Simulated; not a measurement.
Reactions of `C[SiH2]O[SiH2]Cl`.

Program: an electronic-structure code. Geometries: PBE0-D4/def2-TZVP. ΔE: electronic, gas phase. CCSD(T)/CBS adds triple-zeta CCSD(T) − MP2 to the extrapolated MP2 energy (def2 sets, frozen cores). This one scheme is used for every species. Functionals use def2-TZVPP. For Se outer-core shells are correlated without core-valence functions, which leaves a few kJ/mol of doubt a bond. Scalar relativity is left out up to krypton. One conformer a species, not always the lowest.

```
                                                     reaction  ωB97X-V (kJ/mol)  B2PLYP (kJ/mol)  CCSD(T)/CBS(def2) (kJ/mol)
         `C[SiH2]O[SiH2]Cl` + HCl → `Cl[SiH2]O[SiH2]Cl` + CH₄              -106             -109                        -106
          `C[SiH2]O[SiH2]Cl` + H₂O → `O[SiH2]O[SiH2]Cl` + CH₄              -111             -116                        -109
          `C[SiH2]O[SiH2]Cl` + H–F → `F[SiH2]O[SiH2]Cl` + CH₄              -152             -160                        -149
`C[SiH2]O[SiH2]Cl` + `B[Se]C` → `C[Se][SiH2]Cl` + `BO[SiH2]C`                13               16                          18
```

Largest T1 diagnostic: 0.013, for `B[Se]C`.

Wall-clock times of runs on species here (2 to 12 atoms): PBE0-D4/def2-TZVPP single point (11 runs), 0.15 to 7.5 s each; PBE0-D4/def2-TZVP vibrational analysis (11 runs), 0.8 s to 5.6 min each. They ran on 2 to 4 threads of AMD EPYC 9R45 or Arm Neoverse N1 (where recorded). Some hosts were shared, so the times are rough. The program was a development build.
